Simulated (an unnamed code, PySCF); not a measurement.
Spin gap between two states, R1 and P1; the higher of the two is an excited state, each structure at its B3LYP-D3(BJ)/def2-SVP stationary point, reached from a drawn start (curvature not checked).
R1, C20H12 (SMILES c1cc2cccc3c4cccc5cccc(c(c1)c23)c54) (charge 0, multiplicity 1):
```xyz
32

C      3.2879    -1.8030    -0.3896
C      3.7444    -0.5305    -0.1237
C      2.8255     0.5276     0.1017
C      3.2832     1.8429     0.3766
C      2.3814     2.8617     0.5937
C      0.9977     2.6072     0.5447
C      0.4913     1.3369     0.2794
C     -0.9583     1.0662     0.2272
C     -1.9057     2.0651     0.4401
C     -3.2879     1.8030     0.3895
C     -3.7444     0.5305     0.1236
C     -2.8255    -0.5276    -0.1017
C     -3.2832    -1.8429    -0.3766
C     -2.3814    -2.8617    -0.5936
C     -0.9977    -2.6073    -0.5447
C     -0.4913    -1.3369    -0.2794
C      0.9583    -1.0662    -0.2272
C      1.9057    -2.0651    -0.4402
C      1.4144     0.2641     0.0509
C     -1.4144    -0.2641    -0.0509
H      3.9945    -2.6178    -0.5631
H      4.8151    -0.3167    -0.0823
H      4.3591     2.0300     0.4124
H      2.7329     3.8742     0.8053
H      0.3174     3.4396     0.7219
H     -1.5852     3.0843     0.6533
H     -3.9945     2.6179     0.5630
H     -4.8151     0.3167     0.0822
H     -4.3591    -2.0300    -0.4124
H     -2.7329    -3.8742    -0.8052
H     -0.3174    -3.4396    -0.7218
H      1.5852    -3.0843    -0.6533
```
P1, C20H12 (SMILES c1cc2cccc3c4cccc5cccc(c(c1)c23)c54) (charge 0, multiplicity 3, Z-matrix in Å and degrees):
```
C
C 1 1.4302
C 2 1.4297 1 119.53
C 1 1.4302 2 120.93 3 0.00
C 4 1.4297 1 119.53 2 0.00
C 5 1.4302 4 119.53 1 0.00
C 4 1.4377 5 121.98 6 180.00
C 7 1.3814 4 121.33 5 180.00
H 7 1.0882 8 118.91 4 -180.00
H 8 1.0926 7 119.71 9 0.00
C 8 1.4022 10 119.73 7 -180.00
H 11 1.0923 8 120.41 10 0.00
C 11 1.4151 12 118.91 8 180.00
C 13 1.4151 11 121.18 12 0.00
H 14 1.0923 13 118.91 11 0.00
C 14 1.4022 15 120.41 13 180.00
C 16 1.3814 14 120.56 15 -180.00
H 17 1.0882 16 118.91 14 180.00
H 16 1.0926 17 119.71 18 0.00
C 3 1.4377 2 121.98 1 -180.00
C 20 1.3814 3 121.33 2 -180.00
H 20 1.0882 21 118.91 3 180.00
H 21 1.0926 20 119.71 22 0.00
C 21 1.4022 23 119.73 20 180.00
H 24 1.0923 21 120.41 23 0.00
C 24 1.4151 25 118.91 21 -180.00
C 26 1.4151 24 121.18 25 0.00
H 27 1.0923 26 118.91 24 0.00
C 27 1.4022 28 120.41 26 -180.00
C 29 1.3814 27 120.56 28 180.00
H 30 1.0882 29 118.91 27 -180.00
H 29 1.0926 30 119.71 31 0.00
```

| level | spin gap (eV) | cost |
|---|---|---|
| HF/cc-pVDZ | 0.521 | - |
| HF/cc-pVTZ | 0.512 | - |
| PBE/def2-TZVPP | 1.417 | ×1 |
| PBE-D3(BJ)/def2-TZVPP | 1.417 | ×1 |
| PBE-D4/def2-TZVPP | 1.417 | ×1 |
| r2SCAN/def2-TZVPP | 1.321 | ×0.3 |
| r2SCAN-D3(BJ)/def2-TZVPP | 1.320 | ×0.3 |
| r2SCAN-D4/def2-TZVPP | 1.321 | ×0.3 |
| B3LYP/def2-TZVPP | 1.489 | ×0.5 |
| B3LYP-D3(BJ)/def2-TZVPP | 1.489 | ×0.5 |
| B3LYP-D4/def2-TZVPP | 1.489 | ×0.5 |
| PBE0/def2-TZVPP | 1.473 | ×0.5 |
| PBE0-D3(BJ)/def2-TZVPP | 1.473 | ×0.5 |
| wB97X-V/def2-TZVPP | 1.688 | ×3 |
| wB97M-V/def2-TZVPP | 1.761 | ×2 |
| MP2/cc-pVDZ | 4.031 | ×0.5 |
| MP2/cc-pVTZ | 4.197 | ×2 |
| MP2/CBS(cc-pVDZ, cc-pVTZ) | 4.271 | ×2 |
| SCS-MP2/cc-pVDZ | 3.828 | - |
| SCS-MP2/cc-pVTZ | 4.018 | - |

P less R. No zero-point or thermal terms; singlets are restricted closed shells; open shells are unrestricted.

Frozen-core correlation throughout. CBS(a, b) extrapolates the correlation energy as X⁻³ and adds the Hartree–Fock energy of set b.

Doubts at one or more of the structures used: a spin-contaminated determinant (HF/cc-pVDZ, HF/cc-pVTZ, MP2/cc-pVDZ, MP2/cc-pVTZ, MP2/CBS(cc-pVDZ, cc-pVTZ), SCS-MP2/cc-pVDZ, SCS-MP2/cc-pVTZ).

Programs: unnamed code (Gaussian orbitals); PySCF for the D3/D4 terms. All values are computed, each at the level named.

Costs are rough ratios of core time to PBE/def2-TZVPP (about 25 min over the structures, on one shared machine); a dash marks a level with no comparable run of its own. The ratios below 1 for r2SCAN, B3LYP and PBE0 hold for these runs only: these functionals are not in general cheaper than PBE.

The unnamed code is a first-principles code.
